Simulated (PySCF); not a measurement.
H4Al2Cl4N2, singlet, at a GFN2-xTB geometry (such geometries of metal compounds can be far from the true shape). Base run: R2SCAN/STO-3G in PySCF.

PySCF was given this input:
```python
from pyscf import gto, scf, dft

mol = gto.M(
    atom='''
Al    1.403608   -0.050997   -0.003511
Al   -1.403457    0.051113    0.020575
N     0.050925    1.390021    0.042111
H     0.067377    2.029498   -0.751440
H     0.079508    1.979804    0.872981
Cl    2.369817   -0.073365    1.780200
Cl    2.225934   -0.094072   -1.856412
N    -0.050006   -1.389312    0.061930
H    -0.080389   -2.039535   -0.722424
H    -0.063846   -1.967721    0.901130
Cl   -2.338028    0.097887    1.820595
Cl   -2.258372    0.069049   -1.817935
''',
    basis='sto-3g',
    charge=0,
    spin=0,
    verbose=4,
)

mf = dft.RKS(mol)
mf.xc = 'r2scan'
mf.kernel()
```

Each row names what was changed in the base input (with any setting that the change needs).

```json
[
 {"change": "base", "ΔE vs base (mEh)": "0.000", "fitting functions": "-", "dipole (D)": "0.26"},
 {"change": "auxbasis = cc-pvtz-ri", "ΔE vs base (mEh)": "-49.441", "fitting functions": "1014", "dipole (D)": "0.26"},
 {"change": "auxbasis = def2-svp-ri", "ΔE vs base (mEh)": "___", "fitting functions": "___", "dipole (D)": "___"},
 {"change": "auxbasis = even-tempered beta=3.0", "ΔE vs base (mEh)": "-60.834", "fitting functions": "384", "dipole (D)": "0.26"},
 {"change": "auxbasis = def2-universal-jfit", "ΔE vs base (mEh)": "-8.698", "fitting functions": "448", "dipole (D)": "0.26"},
 {"change": "auxbasis = even-tempered beta=2.0", "ΔE vs base (mEh)": "___", "fitting functions": "___", "dipole (D)": "0.26"},
 {"change": "auxbasis = cc-pvtz-jkfit", "ΔE vs base (mEh)": "-0.822", "fitting functions": "1004", "dipole (D)": "0.26"},
 {"change": "auxbasis = autoaux", "ΔE vs base (mEh)": "-4.249", "fitting functions": "786", "dipole (D)": "0.26"},
 {"change": "auxbasis = def2-tzvp-ri", "ΔE vs base (mEh)": "-108.8", "fitting functions": "890", "dipole (D)": "0.26"},
 {"change": "auxbasis = cc-pvdz-jkfit", "ΔE vs base (mEh)": "___", "fitting functions": "___", "dipole (D)": "0.26"}
]
```

Q: Complete the blanks.

A: 
- auxbasis = def2-svp-ri, ΔE vs base (mEh): -3341.0
- auxbasis = def2-svp-ri, fitting functions: 524
- auxbasis = def2-svp-ri, dipole (D): 0.25
- auxbasis = even-tempered beta=2.0, ΔE vs base (mEh): -4.900
- auxbasis = even-tempered beta=2.0, fitting functions: 602
- auxbasis = cc-pvdz-jkfit, ΔE vs base (mEh): -0.915
- auxbasis = cc-pvdz-jkfit, fitting functions: 904

A fitting set is made for a task (jfit for Coulomb, jkfit for Coulomb and exchange, ri for correlation) and for a family of orbital bases.
